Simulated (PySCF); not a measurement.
Isomers of C5H9FO3Si, mass 164.030 u with the commonest isotopes. Level of theory: PBE0/pcSseg-1 in PySCF (dipole) on a GFN2-xTB geometry, gas phase. One conformer each, none proved a minimum here; rigid rotors.

**Question.** Order these by radius of gyration √(Σ m r²/M), smallest first.
A. `[CH3:1][C:2](=[O:3])[C@@H:4]1[C@H:5]([O:6][SiH3:7])[O:8][C@H:9]1[F:10]` with C1–C2–C4–C5 -76°, C4–C5–O6–Si7 -95°
B. `[CH3:1]/[C:2](=[CH:3]/[C:4](=[O:5])[OH:6])[O:7][SiH2:8][CH2:9][F:10]` with C2–C3–C4–O5 -5°, C3–C4–O6–H 180°, C1–C2–O7–Si8 -84°, C2–O7–Si8–C9 -78°, O7–Si8–C9–F10 180°
C. `[O:1]=[C:2]([OH:3])/[CH:4]=[C:5](/[CH2:6][CH2:7][F:8])[SiH2:9][OH:10]` with O1–C2–O3–H 0°, O1–C2–C4–C5 -1°, C4–C5–C6–C7 -99°, C5–C6–C7–F8 -68°, C4–C5–Si9–O10 -60°
D. `[O:1]=[CH:2][C@@H:3]1[CH2:4][SiH2:5][CH2:6][O:7][C@H:8]([F:9])[O:10]1` with O1–C2–C3–C4 -90°, C2–C3–C4–Si5 -136°, C3–C4–Si5–C6 -52°, C4–Si5–C6–O7 34°, Si5–C6–O7–C8 49°

**Answer.** A (2.156 Å), D (2.199 Å), C (2.393 Å), B (2.476 Å).

**Question.** Order these by rotational constant A, largest first.
A. `[CH3:1]/[C:2](=[CH:3]/[C:4](=[O:5])[OH:6])[O:7][SiH2:8][CH2:9][F:10]` with C2–C3–C4–O5 -5°, C3–C4–O6–H 180°, C1–C2–O7–Si8 -84°, C2–O7–Si8–C9 -78°, O7–Si8–C9–F10 180°
B. `[CH3:1][C:2](=[O:3])[C@@H:4]1[C@H:5]([O:6][SiH3:7])[O:8][C@H:9]1[F:10]` with C1–C2–C4–C5 -76°, C4–C5–O6–Si7 -95°
C. `[O:1]=[C:2]([OH:3])/[CH:4]=[C:5](/[CH2:6][CH2:7][F:8])[SiH2:9][OH:10]` with O1–C2–O3–H 0°, O1–C2–C4–C5 -1°, C4–C5–C6–C7 -99°, C5–C6–C7–F8 -68°, C4–C5–Si9–O10 -60°
D. `[O:1]=[CH:2][C@@H:3]1[CH2:4][SiH2:5][CH2:6][O:7][C@H:8]([F:9])[O:10]1` with O1–C2–C3–C4 -90°, C2–C3–C4–Si5 -136°, C3–C4–Si5–C6 -52°, C4–Si5–C6–O7 34°, Si5–C6–O7–C8 49°

**Answer.** D (1708 MHz), C (1524 MHz), A (1393 MHz), B (1324 MHz).

**Question.** Order these by rotational constant C, largest first.
A. `[O:1]=[CH:2][C@@H:3]1[CH2:4][SiH2:5][CH2:6][O:7][C@H:8]([F:9])[O:10]1` with O1–C2–C3–C4 -90°, C2–C3–C4–Si5 -136°, C3–C4–Si5–C6 -52°, C4–Si5–C6–O7 34°, Si5–C6–O7–C8 49°
B. `[CH3:1][C:2](=[O:3])[C@@H:4]1[C@H:5]([O:6][SiH3:7])[O:8][C@H:9]1[F:10]` with C1–C2–C4–C5 -76°, C4–C5–O6–Si7 -95°
C. `[O:1]=[C:2]([OH:3])/[CH:4]=[C:5](/[CH2:6][CH2:7][F:8])[SiH2:9][OH:10]` with O1–C2–O3–H 0°, O1–C2–C4–C5 -1°, C4–C5–C6–C7 -99°, C5–C6–C7–F8 -68°, C4–C5–Si9–O10 -60°
D. `[CH3:1]/[C:2](=[CH:3]/[C:4](=[O:5])[OH:6])[O:7][SiH2:8][CH2:9][F:10]` with C2–C3–C4–O5 -5°, C3–C4–O6–H 180°, C1–C2–O7–Si8 -84°, C2–O7–Si8–C9 -78°, O7–Si8–C9–F10 180°

**Answer.** B (748.1 MHz), A (692.9 MHz), C (569.5 MHz), D (517.0 MHz).

```json
{"SMILES": "CC(=O)[C@@H]1[C@H](O[SiH3])O[C@H]1F", "point group": "C1", "Ia (u·Å²)": "381.79", "Ib (u·Å²)": "467.99", "Ic (u·Å²)": "675.56", "κ": "0.15", "μa (D)": "0.98", "μb (D)": "1.23", "μc (D)": "2.10"}
{"SMILES": "C/C(=C/C(=O)O)O[SiH2]CF", "point group": "C1", "Ia (u·Å²)": "362.78", "Ib (u·Å²)": "670.85", "Ic (u·Å²)": "977.49", "κ": "-0.46", "μa (D)": "2.42", "μb (D)": "1.74", "μc (D)": "0.87"}
{"SMILES": "O=C(O)/C=C(/CCF)[SiH2]O", "point group": "C1", "Ia (u·Å²)": "331.58", "Ib (u·Å²)": "660.35", "Ic (u·Å²)": "887.40", "κ": "-0.59", "μa (D)": "0.95", "μb (D)": "3.81", "μc (D)": "0.70"}
{"SMILES": "O=C[C@@H]1C[SiH2]CO[C@H](F)O1", "point group": "C1", "Ia (u·Å²)": "295.95", "Ib (u·Å²)": "560.66", "Ic (u·Å²)": "729.38", "κ": "-0.59", "μa (D)": "1.27", "μb (D)": "1.49", "μc (D)": "0.41"}
```

Run times: 4 timed runs behind this (PBE0/pcSseg-1 NMR shielding; inputs of 19 atoms) needed 39 to 69 s of wall time each, on one thread of Arm Neoverse V1 or Arm Neoverse V2. The hosts were shared, so the times are rough.
